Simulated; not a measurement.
A nudged elastic band was laid between two geometries of AlFH2O + H4Si (10 atoms, charge 0, multiplicity 1).

All numbers below come from RKS B3LYP-D4/6-31G* in the program.

```
movable images  : 7
climbing image  : yes
spring          : 5.0 eV/Å²
optimiser       : quadratic models (default)
start path      : through a guess of the saddle point
force threshold : 0.05 eV/Å
iteration limit : 60
end points      : relaxed
```

First end point:

```xyz
10
Properties=species:S:1:pos:R:3
Al 0.023 -0.214 0.440
O -0.154 -1.045 1.924
H -0.965 -1.540 2.096
F 1.515 0.473 0.162
H -1.002 -0.330 -0.752
Si 0.110 3.011 0.963
H 1.289 2.915 1.846
H 0.473 3.230 -0.453
H -0.819 4.070 1.433
H -0.672 1.728 1.056
```

Last end point:

```xyz
10
Properties=species:S:1:pos:R:3
Al 0.089 0.464 -0.003
O -0.170 -0.320 1.853
H -1.074 -0.640 2.011
F 1.553 -0.219 -0.435
H -1.221 -0.206 -0.624
Si 0.136 2.833 0.665
H 0.710 2.969 2.050
H 0.922 3.769 -0.190
H -1.240 3.412 0.778
H 0.093 0.234 2.608
```

Task: What changes between the two ends?

Result: Bonds broken: Si6–H10. Bonds formed: Al1–Si6, O2–H10. AlFH2O + H4Si becomes AlFH6OSi.

Task: What energy profile does the band end with?

Result: The run converged. The highest image is number 5 of 0 to 8, 1.58 eV above the first end and 0.97 eV above the last; the last end lies 0.61 eV above the first. A vibrational analysis at the climbing image gives one clearly imaginary mode, 1308i cm⁻¹: a first-order saddle point. The orbitals stay closed-shell, which can raise the energy where a bond breaks towards radicals; this wasn't checked here.

| image | path coordinate (Å) | energy (eV) | Si6–H10 (Å) | Al1–Si6 (Å) | O2–H10 (Å) |
| --- | --- | --- | --- | --- | --- |
| 0 | 0.00 | 0.00 | 1.50 | 3.27 | 2.95 |
| 1 | 0.58 | 0.02 | 1.50 | 3.28 | 2.84 |
| 2 | 1.17 | 0.06 | 1.50 | 3.29 | 2.69 |
| 3 | 1.75 | 0.14 | 1.49 | 3.23 | 2.43 |
| 4 | 2.33 | 0.56 | 1.54 | 2.96 | 1.89 |
| 5 | 2.91 | 1.58 | 1.91 | 2.68 | 1.26 |
| 6 | 3.67 | 0.88 | 2.55 | 2.49 | 0.98 |
| 7 | 4.43 | 0.62 | 3.23 | 2.46 | 0.97 |
| 8 | 5.18 | 0.61 | 3.24 | 2.46 | 0.97 |

Task: What is the geometry of the highest image?

Result: 
```xyz
10
Properties=species:S:1:pos:R:3
Al 0.180 0.174 0.120
O -0.179 -0.323 1.870
H -1.057 -0.683 2.089
F 1.754 -0.134 -0.299
H -0.989 -0.023 -0.920
Si 0.055 2.682 1.062
H 1.046 3.261 2.008
H 0.455 3.118 -0.313
H -1.279 3.293 1.324
H -0.189 0.931 1.773
```

Task: What are the harmonic wavenumbers there?

Result: 1308i, 68, 122, 224, 229, 334, 349, 389, 505, 545, 638, 658, 728, 875, 898, 931, 943, 1177, 1616, 1975, 2192, 2227, 2246, 3735 cm⁻¹.

Run time: 7.1 min on 1 thread of Arm Neoverse V1, on a shared host, peak memory 0.17 GiB.
